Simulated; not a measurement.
```yaml
crystal:
  periodic: [false, false, false]
  atoms:
    - {symbol: Cr, position_ang: [1.340406, 1.030904, 0.137053]}
    - {symbol: Cr, position_ang: [-0.818262, 0.209287, -0.873823]}
    - {symbol: Cr, position_ang: [-0.470429, -0.776768, 0.926606]}
    - {symbol: S, position_ang: [1.579994, -0.708617, 1.665376]}
    - {symbol: S, position_ang: [0.153697, 2.159125, -1.490360]}
    - {symbol: S, position_ang: [-1.785407, -1.913942, -0.364862]}
basis:
  gaussian: {orbitals: def2-TZVPD, initial_orbitals: start.molden}
total_charge: -1
magnetization: {spin_polarized: true, initial_magnetization: 1}
hamiltonian: {xc: {name: wB97X-V}}
scf: {omitted_lower_state_checks: [starts]}
output: {orbitals: {seedname: orbitals}}
```

The file start.molden holds the orbitals of an earlier run on this structure, at another level or in another basis.

```sh
$ dft run in.yaml --threads 4 --pin off --events-out ev --progress --plain --max-ram 4787MiB
```

Problem. Does this run fit into the memory that it is given?

Solution. No. It has 282 basis functions, and the program plans for 6 GiB where 5 GiB are given.

The wB97X-V/def2-TZVPD single point behind this (6 atoms in its input) lasted 3.6 s of wall time on 4 threads of Arm Neoverse V2. The host was shared, so the time is rough. The program was a development build.
